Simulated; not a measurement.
Results of a calculation; reference values are marked as such.
Al8+, configuration [He] 2s2 2p1.

Level of theory: Dirac Kohn-Sham, BLYP, spin-unpolarised, spherical densities, finite nucleus; open shells fill j = l - 1/2 first; Fermi nuclear charge, rms radius 3.061 fm (a radial shooting solver on a logarithmic mesh with Libxc functionals).

Energy parts (hartree):
total: -204.31002
kinetic: 205.07865
electron-nucleus: -436.20598
Hartree: 38.35206
exchange-correlation: -11.53475

Orbitals (lengths in bohr, moments of r in powers of bohr; r(max) is where P^2 peaks):
| orbital | occ. | eigenvalue (hartree) | r(max) |
|---|---|---|---|
| 1s1/2 | 2 | -66.66591 | 0.07824 |
| 2s1/2 | 2 | -12.28382 | 0.4533 |
| 2p1/2 | 1 | -11.23889 | 0.3698 |
| 2p3/2 | 0 | -11.21269 | 0.3709 |
| 3s1/2 | 0 | -4.77706 | 1.264 |
| 3p1/2 | 0 | -4.46445 | 1.234 |
| 3p3/2 | 0 | -4.45827 | 1.237 |

The highest occupied level is 2p1/2 at -305.83 eV. The density falls to 0.001 e/bohr^3 at r = 1.45 bohr. The electron density at the nucleus is 1543 e/bohr^3.

Time and hardware: the run behind this took 0.06 s on one thread (processor not recorded).
